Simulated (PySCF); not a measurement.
Identify the unknown among the candidates.

All candidates are C7H8ClFSi.

* Rotational structure: rotational constants A, B, C: 1.236, 0.405, 0.324 GHz [GFN2-xTB]
* 1H NMR: chemical shifts (computed TMS as zero) by class: 6.54 (1 H), 6.11 (1 H), 5.99 (1 H), 5.98 (1 H), 5.39 (1 H), 2.07 (3 H) ppm [GIAO PBE0/pcSseg-1]
* 13C NMR: chemical shifts (computed TMS as zero) by class: 159.7 (1 C), 132.6 (1 C), 132.0 (1 C), 130.1 (1 C), 107.4 (1 C), 102.6 (1 C), 27.3 (1 C) ppm [GIAO PBE0/pcSseg-1]
* NMR, other nuclei: isotropic shieldings of nuclei other than C and H, by class: 370 (1 F), 375 (1 Si), 651 (1 Cl) ppm [GIAO PBE0/pcSseg-1]
* Dipole: 1.61 D [PBE0/pcSseg-1]

Electronic properties: PySCF, gas phase, density fitting. Levels stand in brackets. Geometry: GFN2-xTB, one conformer, isolated molecule. NMR values are class means; diastereotopic atoms form classes of their own.

Question: Which candidate is it?
A. `C=C(Cl)C#C[Si@@H](F)/C=C/C`
B. `FCc1cccc([SiH3])c1Cl`
C. `C/C=C\C1=C(F)[SiH2]C=C1Cl`
D. `CC#C[Si@@H]1CC=C(Cl)[C@H]1F`

Answer: A. It is `C=C(Cl)C#C[Si@@H](F)/C=C/C`. Numbering: `[CH2:1]=[C:2]([Cl:3])[C:4]#[C:5][Si@@H:6]([F:7])/[CH:8]=[CH:9]/[CH3:10]`. Its formula, C7H8ClFSi, gives 4 degrees of unsaturation: 0 rings and 4 π bonds in the structure found. 7 carbons fall into 7 classes; from least to most shielded: alkene CH carbon [C9] (159.7 ppm), vinylic C–Cl carbon [C2] (132.6 ppm), terminal =CH2 carbon [C1] (132.0 ppm), alkene CH carbon [C8] (130.1 ppm), alkyne carbon [C4] (107.4 ppm), alkyne carbon [C5] (102.6 ppm), allylic carbon [C10] (27.3 ppm). Hydrogen classes from least to most shielded: 1 H on an alkene CH carbon, C9 (6.54 ppm), 1 H on a terminal =CH2 carbon, C1 (6.11 ppm), 1 H on a terminal =CH2 carbon, C1 (5.99 ppm), 1 H on an alkene CH carbon, C8 (5.98 ppm), 1 H on a fluorine-bound silicon, Si6 (5.39 ppm), 3 H on an allylic carbon, C10 (2.07 ppm). The other shieldings belong to: 370 ppm, silicon-bound fluorine [F7]; 375 ppm, fluorine-bound silicon [Si6]; 651 ppm, vinyl chlorine [Cl3]. The optimised geometry has point group C1 and is an asymmetric top.

The others, at the same levels:
- `FCc1cccc([SiH3])c1Cl` fails: its computed 13C shifts are 146.6 (1 C), 141.7 (1 C), 141.1 (1 C), 137.9 (1 C), 132.7 (1 C), 132.0 (1 C), 85.6 (1 C) ppm, 1H shifts are 7.96 (1 H), 7.84 (1 H), 7.64 (1 H), 5.92 (2 H), 4.57 (3 H) ppm and rotational constant A is 1.529 GHz (against 1.236 GHz).
- `CC#C[Si@@H]1CC=C(Cl)[C@H]1F` fails: its computed 13C shifts are 148.8 (1 C), 142.7 (1 C), 117.3 (1 C), 97.0 (1 C), 81.6 (1 C), 19.6 (1 C), 5.9 (1 C) ppm, 1H shifts are 6.29 (1 H), 5.26 (1 H), 4.84 (1 H), 2.11 (3 H), 1.97 (1 H), 1.75 (1 H) ppm and rotational constant A is 1.622 GHz (against 1.236 GHz).
- `C/C=C\C1=C(F)[SiH2]C=C1Cl` fails: its computed 13C shifts are 178.8 (1 C), 161.0 (1 C), 142.8 (1 C), 140.2 (1 C), 128.1 (1 C), 114.2 (1 C), 20.4 (1 C) ppm, 1H shifts are 6.34 (1 H), 6.28 (1 H), 5.53 (1 H), 4.69 (2 H), 1.85 (3 H) ppm and rotational constant A is 1.091 GHz (against 1.236 GHz).

Each candidate is one conformer, not necessarily the lowest. Dipoles, sizes and rotational constants follow the conformer. The torsions of the flexible species, by atom-mapped SMILES:
- `[CH2:1]=[C:2]([Cl:3])[C:4]#[C:5][Si@@H:6]([F:7])/[CH:8]=[CH:9]/[CH3:10]`: C5–Si6–C8–C9 57°
- `[F:1][CH2:2][c:3]1[cH:4][cH:5][cH:6][c:7]([SiH3:8])[c:9]1[Cl:10]`: F1–C2–C3–C4 0°
- `[CH3:1]/[CH:2]=[CH:3]\[C:4]1=[C:5]([F:6])[SiH2:7][CH:8]=[C:9]1[Cl:10]`: C2–C3–C4–C5 46°

The conformers of `CC#C[Si@@H]1CC=C(Cl)[C@H]1F` aren't listed.

Timing: 4 timed runs behind this (PBE0/pcSseg-1 NMR shielding; inputs of 18 atoms) took 85 s to 1.9 min of wall time each, on one thread of AMD EPYC or Arm Neoverse N1. The hosts were shared with other jobs.
